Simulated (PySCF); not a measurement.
**A survey of 19F NMR shifts**

[PySCF: geometry: GFN2-xTB; shielding tensors at PBE0/pcSseg-1 (GIAO); one computed conformer; one averaged value for each set of equivalent atoms; non-relativistic; in vacuum]

Shieldings were converted by a linear fit to measured shifts: 19F: δ = 146.13 − 0.903σ +14.6 on sp3 carbon (rms 6.0 ppm, 223 shifts, 7.0 ppm with the 5 outliers that the fit left out vs CFCl3, solution or neat liquid). Occasional misses reach two or three times the rms, and more in compound classes unlike the fitted ones.

**Question.** Match the shifts -35.6, -48.5, -67.0, -94.1, -189.1 ppm to `C/C([SiH3])=C\F`, `CC#C[SiH2]C(F)(Cl)Cl`, `F/C=C(/[SiH3])[SiH]1SCCS1`, `C[SiH2]C#CC(F)(Cl)Cl`, `F[C@H]1CC[SiH2]1`.

**Answer.** -35.6: C[SiH2]C#CC(F)(Cl)Cl (fluorine on an sp3 carbon); -48.5: F/C=C(/[SiH3])[SiH]1SCCS1 (vinylic fluorine); -67.0: CC#C[SiH2]C(F)(Cl)Cl (fluorine on an sp3 carbon); -94.1: C/C([SiH3])=C\F (vinylic fluorine); -189.1: F[C@H]1CC[SiH2]1 (fluorine on an sp3 carbon).

Cost: 5 timed runs behind this (PBE0/pcSseg-1 NMR shielding; inputs of 12 to 18 atoms) needed 20 s to 1.9 min of wall time each (median 47 s), on one thread of Arm Neoverse N1. The hosts were shared with other jobs.
